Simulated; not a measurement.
Neutral plutonium, configuration [Rn] 5f6 7s2.

Calculated with a radial shooting solver on a logarithmic mesh with Libxc functionals: scalar-relativistic Kohn-Sham, BLYP, spin-unpolarised, spherical densities, finite nucleus; Fermi nuclear charge, rms radius 5.8948 fm.

Energy parts (hartree):
part                       energy
total                 -29550.4390
kinetic                35020.2660
electron-nucleus      -75051.3154
Hartree                10972.4280
exchange-correlation    -491.8177

Orbitals (lengths in bohr, moments of r in powers of bohr):
orbital  occ.  eigenvalue (hartree)   <1/r>
1s          2             -4490.190   127.4
2s          2             -846.5683   30.06
2p          6             -698.5174   24.83
3s          2             -215.1920   11.06
3p          6             -174.2865   9.598
3d         10             -139.8274   8.883
4s          2             -55.46059   4.836
4p          6             -42.10242   4.233
4d         10             -29.01963   3.824
4f         14             -15.29966   3.483
5s          2             -12.36779   2.198
5p          6              -8.18805   1.891
5d         10              -3.88626   1.573
6s          2              -1.78976  0.9311
6p          6              -0.81520  0.7257
7s          2              -0.13761  0.3028
5f          6              -0.06494  0.9598
6d          0              -0.04417  0.3590
7p          0              -0.03207  0.1880

The highest occupied level is 5f at -1.767 eV. Summed over all electrons, <r^2> = 98.44 bohr^2, which gives a Langevin (diamagnetic) susceptibility term of -78 x 10^-6 cm^3/mol.

Run time: the run behind this took 0.28 s of wall time on one thread (processor not recorded).
